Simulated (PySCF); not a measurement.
PySCF job for B-trichloroborazine (B3Cl3H3N3), SMILES ClB1NB(NB(Cl)N1)Cl, PBE0/def2-SVP. Geometry: B3LYP-D3(BJ)/def2-SVP.

```python
import numpy as np
from pyscf import gto, scf, dft, lo
from pyscf.data import radii
from pyscf.prop.polarizability import rks as pol

mol = gto.M(
    atom='''
    Cl    1.74364514    2.70374074    0.00000000
    B     0.77758781    1.20574754    0.00000000
    N    -0.64621928    1.25837954    0.00000000
    B    -1.43300192    0.07053703    0.00000000
    Cl   -3.21333073    0.15817062    0.00000000
    N    -0.76667901   -1.18883208    0.00000000
    B     0.65541410   -1.27628458    0.00000000
    Cl    1.46968560   -2.86191136    0.00000000
    N     1.41289829   -0.06954746    0.00000000
    H    -1.10923264    2.16000312    0.00000000
    H    -1.31600127   -2.04062521    0.00000000
    H     2.42523389   -0.11937792    0.00000000
    ''',
    basis='def2-SVP',
    charge=0,
    spin=0,
    symmetry=True,
    max_memory=1600,
    verbose=4,
)
mf = dft.RKS(mol, xc='pbe0').density_fit(auxbasis='def2-universal-jkfit')
mf.grids.level = 3
mf.conv_tol = 1e-10
mf.max_cycle = 100
mf.kernel()
mf.analyze()

# [left out here: the lines that compute and print the populations, bond orders and multipoles]
```

Output:

```
[...]
MO #67 (A' #52), energy= 0.41304025082317 occ= 0
MO #68 (A' #53), energy= 0.413046940679488 occ= 0
MO #69 (A' #54), energy= 0.505504590364968 occ= 0
MO #70 (A' #55), energy= 0.527719168959255 occ= 0
MO #71 (A' #56), energy= 0.527725626662065 occ= 0
MO #72 (A' #57), energy= 0.545953408869858 occ= 0
MO #73 (A' #58), energy= 0.635004637461828 occ= 0
MO #74 (A' #59), energy= 0.670266481170276 occ= 0
MO #75 (A' #60), energy= 0.670268772769752 occ= 0
MO #76 (A" #16), energy= 0.67566337108269 occ= 0
MO #77 (A' #61), energy= 0.692289933210791 occ= 0
MO #78 (A" #17), energy= 0.69861564645451 occ= 0
MO #79 (A" #18), energy= 0.698615933292058 occ= 0
MO #80 (A' #62), energy= 0.749156979355507 occ= 0
MO #81 (A' #63), energy= 0.749160069413248 occ= 0
MO #82 (A" #19), energy= 0.766845740163494 occ= 0
MO #83 (A" #20), energy= 0.767940223740888 occ= 0
MO #84 (A" #21), energy= 0.767943026620822 occ= 0
MO #85 (A' #64), energy= 0.768387046572648 occ= 0
MO #86 (A' #65), energy= 0.768389398601031 occ= 0
MO #87 (A' #66), energy= 0.790573456662638 occ= 0
MO #88 (A' #67), energy= 0.79401190774078 occ= 0
MO #89 (A' #68), energy= 0.794013332064063 occ= 0
MO #90 (A' #69), energy= 0.809645932511201 occ= 0
MO #91 (A' #70), energy= 0.823006270513866 occ= 0
MO #92 (A" #22), energy= 0.832210261095804 occ= 0
MO #93 (A" #23), energy= 0.832211189151728 occ= 0
MO #94 (A' #71), energy= 0.834286122022181 occ= 0
MO #95 (A' #72), energy= 0.834287141339953 occ= 0
MO #96 (A" #24), energy= 0.887480446132331 occ= 0
MO #97 (A' #73), energy= 0.918339195266547 occ= 0
MO #98 (A" #25), energy= 0.95098755037711 occ= 0
MO #99 (A" #26), energy= 0.959381323236669 occ= 0
MO #100 (A' #74), energy= 0.963786397043861 occ= 0
MO #101 (A' #75), energy= 0.966904816998125 occ= 0
MO #102 (A' #76), energy= 0.966907724905014 occ= 0
MO #103 (A" #27), energy= 0.983730905017994 occ= 0
MO #104 (A" #28), energy= 0.983731732388315 occ= 0
MO #105 (A' #77), energy= 1.02539389315756 occ= 0
MO #106 (A' #78), energy= 1.02675639543046 occ= 0
MO #107 (A' #79), energy= 1.02676048000192 occ= 0
MO #108 (A' #80), energy= 1.11384978939402 occ= 0
MO #109 (A' #81), energy= 1.12655590674126 occ= 0
MO #110 (A' #82), energy= 1.12655706901539 occ= 0
MO #111 (A" #29), energy= 1.1383233689622 occ= 0
MO #112 (A" #30), energy= 1.13832388926455 occ= 0
MO #113 (A" #31), energy= 1.16487047899021 occ= 0
MO #114 (A' #83), energy= 1.2443179313595 occ= 0
MO #115 (A" #32), energy= 1.26919601923829 occ= 0
MO #116 (A" #33), energy= 1.26919692810275 occ= 0
MO #117 (A' #84), energy= 1.30874678065804 occ= 0
MO #118 (A' #85), energy= 1.30875244744503 occ= 0
MO #119 (A' #86), energy= 1.43108582957787 occ= 0
MO #120 (A' #87), energy= 1.43109419295342 occ= 0
MO #121 (A' #88), energy= 1.43207638670026 occ= 0
MO #122 (A' #89), energy= 1.5312739795403 occ= 0
MO #123 (A' #90), energy= 1.53127576271162 occ= 0
MO #124 (A" #34), energy= 1.63060217332629 occ= 0
MO #125 (A" #35), energy= 1.64434802640391 occ= 0
MO #126 (A" #36), energy= 1.64434925134907 occ= 0
MO #127 (A' #91), energy= 1.74829132275184 occ= 0
MO #128 (A' #92), energy= 1.74829369244026 occ= 0
MO #129 (A' #93), energy= 1.76342843028769 occ= 0
MO #130 (A' #94), energy= 1.80032018984524 occ= 0
MO #131 (A' #95), energy= 1.88841399408683 occ= 0
MO #132 (A' #96), energy= 1.88841908090097 occ= 0
MO #133 (A' #97), energy= 1.90929646137976 occ= 0
MO #134 (A' #98), energy= 2.0202637415646 occ= 0
MO #135 (A' #99), energy= 2.02026628349226 occ= 0
MO #136 (A' #100), energy= 2.23709049407933 occ= 0
MO #137 (A' #101), energy= 2.23709173417733 occ= 0
MO #138 (A' #102), energy= 2.25712499450613 occ= 0
MO #139 (A" #37), energy= 2.42788247788005 occ= 0
MO #140 (A" #38), energy= 2.42788377977822 occ= 0
MO #141 (A" #39), energy= 2.54142293478813 occ= 0
MO #142 (A" #40), energy= 2.54142428060994 occ= 0
MO #143 (A" #41), energy= 2.67027425067618 occ= 0
MO #144 (A" #42), energy= 2.69031358318081 occ= 0
MO #145 (A' #103), energy= 2.78982244431711 occ= 0
MO #146 (A' #104), energy= 2.78982510120506 occ= 0
MO #147 (A' #105), energy= 2.89994204785282 occ= 0
MO #148 (A' #106), energy= 2.89994324003595 occ= 0
MO #149 (A' #107), energy= 2.9543599036926 occ= 0
MO #150 (A' #108), energy= 3.04544732810614 occ= 0
MO #151 (A' #109), energy= 3.26983990536878 occ= 0
MO #152 (A' #110), energy= 3.26984144133608 occ= 0
MO #153 (A' #111), energy= 3.47175337421967 occ= 0
 ** Mulliken pop on meta-lowdin orthogonal AOs  **
 ** Mulliken pop  **
pop of  0 Cl 1s           1.99999
pop of  0 Cl 2s           1.99985
pop of  0 Cl 3s           1.81194
pop of  0 Cl 4s           0.00473
pop of  0 Cl 2px          1.99994
pop of  0 Cl 2py          1.99993
pop of  0 Cl 2pz          1.99995
pop of  0 Cl 3px          1.80590
pop of  0 Cl 3py          1.61506
pop of  0 Cl 3pz          1.87455
pop of  0 Cl 4px          0.00184
pop of  0 Cl 4py          0.00249
pop of  0 Cl 4pz          0.00052
pop of  0 Cl 3dxy         0.00447
pop of  0 Cl 3dyz         0.00137
pop of  0 Cl 3dz^2        0.00163
pop of  0 Cl 3dxz         0.00060
pop of  0 Cl 3dx2-y2      0.00200
pop of  1 B 1s            1.99959
pop of  1 B 2s            0.71882
pop of  1 B 3s            0.00660
pop of  1 B 2px           0.72642
pop of  1 B 2py           0.70109
pop of  1 B 2pz           0.57976
pop of  1 B 3px           0.01259
pop of  1 B 3py           0.01317
pop of  1 B 3pz           0.00129
pop of  1 B 3dxy          0.00398
pop of  1 B 3dyz          0.00290
pop of  1 B 3dz^2         0.00186
pop of  1 B 3dxz          0.00312
pop of  1 B 3dx2-y2       0.00372
pop of  2 N 1s            1.99989
pop of  2 N 2s            1.19983
pop of  2 N 3s            0.00287
pop of  2 N 2px           1.32026
pop of  2 N 2py           1.27695
pop of  2 N 2pz           1.52918
pop of  2 N 3px           0.00325
pop of  2 N 3py           0.00291
pop of  2 N 3pz           0.00559
pop of  2 N 3dxy          0.00098
pop of  2 N 3dyz          0.00008
pop of  2 N 3dz^2         0.00178
pop of  2 N 3dxz          0.00005
pop of  2 N 3dx2-y2       0.00094
pop of  3 B 1s            1.99959
pop of  3 B 2s            0.71882
pop of  3 B 3s            0.00660
pop of  3 B 2px           0.68319
pop of  3 B 2py           0.74432
pop of  3 B 2pz           0.57976
pop of  3 B 3px           0.01358
pop of  3 B 3py           0.01218
pop of  3 B 3pz           0.00129
pop of  3 B 3dxy          0.00366
pop of  3 B 3dyz          0.00327
pop of  3 B 3dz^2         0.00186
pop of  3 B 3dxz          0.00275
pop of  3 B 3dx2-y2       0.00404
pop of  4 Cl 1s           1.99999
pop of  4 Cl 2s           1.99985
pop of  4 Cl 3s           1.81194
pop of  4 Cl 4s           0.00473
pop of  4 Cl 2px          1.99992
pop of  4 Cl 2py          1.99995
pop of  4 Cl 2pz          1.99995
pop of  4 Cl 3px          1.48030
pop of  4 Cl 3py          1.94066
pop of  4 Cl 3pz          1.87455
pop of  4 Cl 4px          0.00295
pop of  4 Cl 4py          0.00137
pop of  4 Cl 4pz          0.00052
pop of  4 Cl 3dxy         0.00140
pop of  4 Cl 3dyz         0.00006
pop of  4 Cl 3dz^2        0.00163
pop of  4 Cl 3dxz         0.00191
pop of  4 Cl 3dx2-y2      0.00507
pop of  5 N 1s            1.99989
pop of  5 N 2s            1.19983
pop of  5 N 3s            0.00287
pop of  5 N 2px           1.31394
pop of  5 N 2py           1.28327
pop of  5 N 2pz           1.52919
pop of  5 N 3px           0.00320
pop of  5 N 3py           0.00295
pop of  5 N 3pz           0.00559
pop of  5 N 3dxy          0.00100
pop of  5 N 3dyz          0.00007
pop of  5 N 3dz^2         0.00178
pop of  5 N 3dxz          0.00005
pop of  5 N 3dx2-y2       0.00091
pop of  6 B 1s            1.99959
pop of  6 B 2s            0.71882
pop of  6 B 3s            0.00660
pop of  6 B 2px           0.73165
pop of  6 B 2py           0.69587
pop of  6 B 2pz           0.57976
pop of  6 B 3px           0.01247
pop of  6 B 3py           0.01329
pop of  6 B 3pz           0.00129
pop of  6 B 3dxy          0.00391
pop of  6 B 3dyz          0.00286
pop of  6 B 3dz^2         0.00186
pop of  6 B 3dxz          0.00316
pop of  6 B 3dx2-y2       0.00378
pop of  7 Cl 1s           1.99999
pop of  7 Cl 2s           1.99985
pop of  7 Cl 3s           1.81194
pop of  7 Cl 4s           0.00473
pop of  7 Cl 2px          1.99994
pop of  7 Cl 2py          1.99993
pop of  7 Cl 2pz          1.99995
pop of  7 Cl 3px          1.84524
pop of  7 Cl 3py          1.57572
pop of  7 Cl 3pz          1.87455
pop of  7 Cl 4px          0.00170
pop of  7 Cl 4py          0.00263
pop of  7 Cl 4pz          0.00052
pop of  7 Cl 3dxy         0.00383
pop of  7 Cl 3dyz         0.00153
pop of  7 Cl 3dz^2        0.00163
pop of  7 Cl 3dxz         0.00044
pop of  7 Cl 3dx2-y2      0.00263
pop of  8 N 1s            1.99989
pop of  8 N 2s            1.19983
pop of  8 N 3s            0.00287
pop of  8 N 2px           1.26161
pop of  8 N 2py           1.33559
pop of  8 N 2pz           1.52918
pop of  8 N 3px           0.00279
pop of  8 N 3py           0.00337
pop of  8 N 3pz           0.00559
pop of  8 N 3dxy          0.00089
pop of  8 N 3dyz          0.00004
pop of  8 N 3dz^2         0.00178
pop of  8 N 3dxz          0.00009
pop of  8 N 3dx2-y2       0.00103
pop of  9 H 1s            0.73855
pop of  9 H 2s            0.01262
pop of  9 H 2px           0.00041
pop of  9 H 2py           0.00116
pop of  9 H 2pz           0.00104
pop of  10 H 1s           0.73854
pop of  10 H 2s           0.01262
pop of  10 H 2px          0.00052
pop of  10 H 2py          0.00105
pop of  10 H 2pz          0.00104
pop of  11 H 1s           0.73855
pop of  11 H 2s           0.01262
pop of  11 H 2px          0.00143
pop of  11 H 2py          0.00015
pop of  11 H 2pz          0.00104
 [note: PySCF takes these on meta-Lowdin orbitals]
 ** Mulliken atomic charges  **
charge of    0Cl =     -0.12677
charge of    1B =      0.22510
charge of    2N =     -0.34455
charge of    3B =      0.22509
charge of    4Cl =     -0.12676
charge of    5N =     -0.34455
charge of    6B =      0.22509
charge of    7Cl =     -0.12676
charge of    8N =     -0.34455
charge of    9H =      0.24622
charge of   10H =      0.24623
charge of   11H =      0.24622
Dipole moment(X, Y, Z, Debye): -0.00000, -0.00004,  0.00000
Mulliken charges [-0.1519  0.032  -0.0436  0.032  -0.1519 -0.0436  0.032  -0.1519 -0.0436
  0.1635  0.1636  0.1635] spin [0. 0. 0. 0. 0. 0. 0. 0. 0. 0. 0. 0.]
lowdin charges [ 0.1367 -0.2893  0.0415 -0.2893  0.1367  0.0415 -0.2893  0.1367  0.0415
  0.1111  0.1111  0.1111] spin [0. 0. 0. 0. 0. 0. 0. 0. 0. 0. 0. 0.]
meta_lowdin charges [-0.1268  0.2251 -0.3445  0.2251 -0.1268 -0.3446  0.2251 -0.1268 -0.3445
  0.2462  0.2462  0.2462] spin [0. 0. 0. 0. 0. 0. 0. 0. 0. 0. 0. 0.]
IAO charges [-0.1186  0.2967 -0.4692  0.2967 -0.1186 -0.4692  0.2967 -0.1186 -0.4692
  0.2911  0.2911  0.2911] spin [0. 0. 0. 0. 0. 0. 0. 0. 0. 0. 0. 0.]
bond order Cl1-B2: Mayer 1.233, Wiberg (Lowdin) 1.535
bond order B2-N3: Mayer 1.274, Wiberg (Lowdin) 1.314
bond order B2-B4: Mayer 0.054, Wiberg (Lowdin) 0.129
bond order N3-B4: Mayer 1.274, Wiberg (Lowdin) 1.314
bond order B4-Cl5: Mayer 1.233, Wiberg (Lowdin) 1.535
bond order B4-N6: Mayer 1.274, Wiberg (Lowdin) 1.314
bond order B2-B7: Mayer 0.054, Wiberg (Lowdin) 0.129
bond order B4-B7: Mayer 0.054, Wiberg (Lowdin) 0.129
bond order N6-B7: Mayer 1.274, Wiberg (Lowdin) 1.314
bond order B7-Cl8: Mayer 1.233, Wiberg (Lowdin) 1.535
bond order B2-N9: Mayer 1.274, Wiberg (Lowdin) 1.314
bond order B7-N9: Mayer 1.274, Wiberg (Lowdin) 1.314
bond order N3-H10: Mayer 0.912, Wiberg (Lowdin) 0.946
bond order N6-H11: Mayer 0.912, Wiberg (Lowdin) 0.946
bond order N9-H12: Mayer 0.912, Wiberg (Lowdin) 0.946
dipole / D [-0. -0.  0.] traceless quadrupole (Buckingham) / D A [[-5.5450e-01 -2.0000e-04  0.0000e+00]
 [-2.0000e-04 -5.5440e-01  0.0000e+00]
 [ 0.0000e+00  0.0000e+00  1.1089e+00]]
ESP charges [-0.149   0.1397 -0.2436  0.1234 -0.1458 -0.2028  0.1253 -0.1479 -0.2342
  0.2514  0.2359  0.2477]
Isotropic polarizability 76.3492103362
Polarizability anisotropy 48.0420673179
```

Self-consistency was reached.
